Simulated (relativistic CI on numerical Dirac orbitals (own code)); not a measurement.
Slater and spin-orbit integrals, Am81+

Calculated at this level of theory: Dirac-Coulomb-Breit CI, KLI orbitals optimised for each configuration, a model potential for QED, unscaled Slater integrals (own radial code, finite nucleus).

Slater integrals F^k, G^k are unscaled and averaged over j, outside the closed core [Ne]; ζ comes from projecting the Hamiltonian with its Breit term on Σ l·s of the shell.

- 3s²3p²: F^2(3p,3p) = 724410, ζ(3p) = 6.6462e+06 cm⁻¹; <r>(3p) = 0.132, <r^2>(3p) = 0.02035 (bohr units).
- 3s²3p3d: ζ(3p) = 6.6446e+06, F^2(3p,3d) = 737750, G^1(3p,3d) = 765500, G^3(3p,3d) = 515590, ζ(3d) = 829320 cm⁻¹; <r>(3p) = 0.1321, <r^2>(3p) = 0.02036, <r>(3d) = 0.119, <r^2>(3d) = 0.01634 (bohr units).
- 3s3p³: F^2(3p,3p) = 724290, G^1(3s,3p) = 937460, ζ(3p) = 6.6469e+06 cm⁻¹; <r>(3s) = 0.1311, <r^2>(3s) = 0.01977, <r>(3p) = 0.132, <r^2>(3p) = 0.02036 (bohr units).

Averages of the first 10 configurations, taken without configuration mixing, which lowers the lowest level and can move excited configurations by several eV; other configurations of the list can lie among them:

| Configuration | Parity | States | Average energy above the lowest level (eV) |
| --- | --- | --- | --- |
| 3s²3p² | even | 15 | 1643.0 |
| 3s²3p3d | odd | 60 | 2524.4 |
| 3s3p³ | odd | 40 | 2734.4 |
| 3s²3d² | even | 45 | 3418.1 |
| 3p⁴ | even | 15 | 3858.7 |
| 3s3p²3d | even | 300 | 3601.6 |
| 3p²3d² | even | 675 | 5576.8 |
| 3s3p3d² | odd | 540 | 4481.1 |
| 3p³3d | odd | 200 | 4711.6 |
| 3s²3d4s | even | 20 | 7352.6 |

Cost: the run behind this needed 1 s (wall time) on one thread (processor not recorded).
